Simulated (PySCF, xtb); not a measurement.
CH₈ClFSi₃, SMILES C[Si@H](Cl)[Si@@H](F)[SiH3].

xtb with GFN2-xTB at its own geometry gives an orbital gap of 3.68 eV and a dipole moment of 0.65 D.

Coordinates come from a B3LYP-D3(BJ)/def2-SVP optimisation. The structure was generated by enumeration; whether it is a known compound was not checked. Other conformers were not sampled.

Q: What does PySCF with B3LYP/def2-TZVP give? (Estimate from the structure and the level; the computed values follow.)

A: gap 6.23 eV (levels -7.57 and -1.34 eV), dipole 0.84 D.
